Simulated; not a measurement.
Values are calculated unless marked as measured or tabulated.
Mt I, configuration [Rn] 5f14 6d5 7s2 7p2 (a chosen configuration; the ground configuration is not known).

Level of theory: scalar-relativistic Kohn-Sham, PBE, spin-polarised, spherical densities, finite nucleus; open shells are filled with parallel spins first (spin-orbit coupling, left out, can overturn this in heavy ions); Fermi nuclear charge, rms radius 6.02 fm (estimated from 0.836 A^(1/3) + 0.57 fm) (a radial shooting solver on a logarithmic mesh with Libxc functionals).

Energy parts (eV):
part                       energy
total                 -1186117.69
kinetic                1534120.52
electron-nucleus      -3128366.85
Hartree                 425747.44
exchange-correlation    -17618.80

Orbitals (lengths in bohr, moments of r in powers of bohr):
| orbital | occ. | eigenvalue (eV) | <r> |
|---|---|---|---|
| 1s up | 1 | -178477.5 | 0.01033 |
| 1s down | 1 | -178477.5 | 0.01033 |
| 2s up | 1 | -35850.61 | 0.04335 |
| 2s down | 1 | -35850.45 | 0.04335 |
| 2p up | 3 | -27461.85 | 0.04307 |
| 2p down | 3 | -27461.70 | 0.04307 |
| 3s up | 1 | -9534.780 | 0.1129 |
| 3s down | 1 | -9534.716 | 0.1129 |
| 3p up | 3 | -7286.891 | 0.1216 |
| 3p down | 3 | -7286.826 | 0.1216 |
| 3d up | 5 | -5839.624 | 0.1120 |
| 3d down | 5 | -5839.508 | 0.1120 |
| 4s up | 1 | -2680.535 | 0.2409 |
| 4s down | 1 | -2680.395 | 0.2410 |
| 4p up | 3 | -1952.213 | 0.2683 |
| 4p down | 3 | -1952.088 | 0.2683 |
| 4d up | 5 | -1401.023 | 0.2770 |
| 4d down | 5 | -1400.875 | 0.2770 |
| 4f up | 7 | -877.4644 | 0.2639 |
| 4f down | 7 | -877.3221 | 0.2639 |
| 5s up | 1 | -676.4980 | 0.4786 |
| 5s down | 1 | -676.1607 | 0.4786 |
| 5p up | 3 | -436.4003 | 0.5509 |
| 5p down | 3 | -436.1095 | 0.5509 |
| 5d up | 5 | -238.7467 | 0.6252 |
| 5d down | 5 | -238.4573 | 0.6249 |
| 5f up | 7 | -57.6446 | 0.7765 |
| 5f down | 7 | -57.0011 | 0.7711 |
| 6s up | 1 | -119.9536 | 1.000 |
| 6s down | 1 | -118.5638 | 0.9939 |
| 6p up | 3 | -58.6971 | 1.254 |
| 6p down | 3 | -56.1354 | 1.242 |
| 6d up | 5 | -12.7370 | 1.826 |
| 6d down | 0 | -9.3624 | 1.848 |
| 7s up | 1 | -13.0823 | 2.478 |
| 7s down | 1 | -10.0996 | 2.555 |
| 7p up | 2 | -3.6298 | 3.774 |
| 7p down | 0 | -1.7304 | 4.158 |

The highest occupied level is 7p up at -3.630 eV. The configuration is held as typed, so some empty levels lie below it. The electron density at the nucleus is 3.075e+07 e/bohr^3 (large components only). Summed over all electrons, <r^2> = 98.64 bohr^2, which gives a Langevin (diamagnetic) susceptibility term of -78.1 x 10^-6 cm^3/mol. The density falls to 0.001 e/bohr^3 at r = 5.05 bohr. The spin density at the nucleus is -64.2 e/bohr^3 (1s -2.0, 2s -11.5, 3s 5.1, 4s 7.9, 5s 1.6, 6s -185.7, 7s 120.6).

Time and hardware: the calculation behind this took 0.44 s of wall time on one thread (processor not recorded).
